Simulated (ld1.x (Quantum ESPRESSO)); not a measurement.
**PBEsol PAW dataset for Cm, scalar-relativistic all-electron reference.**

curium, PAW, made with ld1.x (Quantum ESPRESSO) 7.5 (PBEsol, scalar-relativistic). Core [Rn], reference 5f7 6d1.5 7s1.5 7p0. Waves: 7s (bound): rcut 2.40, rcutus 2.90 bohr; 7s channel at 0.35 Ry: rcut 2.40, rcutus 2.90 bohr; 7p (bound, empty): rcut 4.40, rcutus 4.65 bohr; 7p channel at 1.75 Ry: rcut 4.40, rcutus 4.65 bohr; 6d (bound): rcut 4.05, rcutus 4.60 bohr; 6d channel at 1.45 Ry: rcut 4.05, rcutus 4.60 bohr; 5f (bound): rcut 1.65, rcutus 1.85 bohr; 5f channel at 0.85 Ry: rcut 1.65, rcutus 1.85 bohr. Local part: all-electron potential smoothed inside 2.00 bohr (lloc = -1). Core correction: Bessel-smoothed model core inside 1.20 bohr. Augmentation charge: BESSEL, radius 1.35 bohr.

All-electron outer shells of the reference configuration (PBEsol, scalar-relativistic, ld1.x):

| shell | level (eV) | outermost node (bohr) | outermost maximum (bohr) |
| --- | --- | --- | --- |
| 6s | -55.69 | 0.72 | 1.23 |
| 6p | -25.59 | 0.82 | 1.49 |
| 5f | -6.41 | 0.40 | 0.91 |
| 7s | -4.42 | 1.60 | 3.27 |
| 6d | -1.82 | 0.98 | 2.28 |
| 7p | -1.04 | 2.06 | 4.82 |

(1) Does this generation succeed?

Results:

(1) No. ld1.x (Quantum ESPRESSO) 7.5 stopped with "run_pseudo: Errors in PS-KS equation": the pseudo-atom solver did not find the valence states with the expected number of nodes, which is the usual sign of a ghost state. Before that it printed "Warning: n=1, l=0 expected 0 nodes, found 1".

The run behind this lasted 1.8 s of wall time on one thread (processor not recorded).
